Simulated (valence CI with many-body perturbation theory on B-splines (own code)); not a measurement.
**Hyperfine factors and g values of Sg⁸⁵⁺**

Level of theory: relativistic CI+MBPT: three valence electrons over a frozen Dirac-Fock core [Ar], radial functions for each j: 7 s, 7 p, 8 d, 6 f, 4 g, 1 h, with the one-electron correlation potential Σ1 (screened to all orders), the two-electron term Σ2, the three-electron term Σ3, Breit, model QED; selected single and double excitations, second order for the rest, scaled by the run's own slope (own B-spline code, finite nucleus).

The last digits are not significant, and no measured levels were compared; by estimate large intervals hold to a few tenths of a per cent, small ones and those within an open d or f shell to about a per cent. Excitations out of the core, of the other parity, are not computed and may begin above about 379 eV (a cautious bound); beyond it only levels of the ground parity were kept, without lifetimes. Only levels of the ground parity were solved; by the run's estimate the other parity begins above the list, which can be wrong where configurations are misplaced.

A/g_I is the dipole constant over the nuclear g factor μ/I (μ in nuclear magnetons, uniformly magnetised nucleus), B/Q the quadrupole constant per barn. Both hold the static response of the core; the bare values leave it out. Large factors of s and p1/2 electrons are usually good to 5 to 10 %; those of open d and f shells near neutrality can be off by tens of per cent, and small factors of p3/2, d and f electrons come from cancelling terms and can be off by a factor of two or in sign, in half-filled shells by more. B is blank for J = 1/2, where it vanishes, and for nearly pure S terms. Energies count from the lowest level.

Levels are named by their leading jj configuration (3d3/2^4 stands for four electrons in 3d with j = 3/2), which in mixed levels can hold well under half, so a name can repeat and another be missing. Letters in brackets count levels of one name in rising energy.

```tsv
Level	E (eV)	g	A/g_I (MHz)	A/g_I bare	B/Q (MHz/b)	B/Q bare
(3d3/2^3) J=3/2	0.00	0.752	403000	403000	-302000	-303000
(3d3/2^2 3d5/2) J=5/2 [a]	382.61	1.046	221000	224000	-169000	-170000
(3d3/2^2 3d5/2) J=3/2	391.99	1.126	176000	179000	-30900	-30700
(3d3/2^2 3d5/2) J=9/2	394.42	1.000	257000	259000	303000	302000
(3d3/2^2 3d5/2) J=7/2	397.37	1.008	249000	251000	134000	133000
(3d3/2^2 3d5/2) J=1/2	400.32	1.735	-208000	-199000		
(3d3/2^2 3d5/2) J=5/2 [b]	440.97	1.170	150000	154000	500000	499000
```

Time and hardware: the calculation behind this took 12 s (wall time) on one thread of Intel Xeon at 2.3 GHz. The host was shared with other jobs.
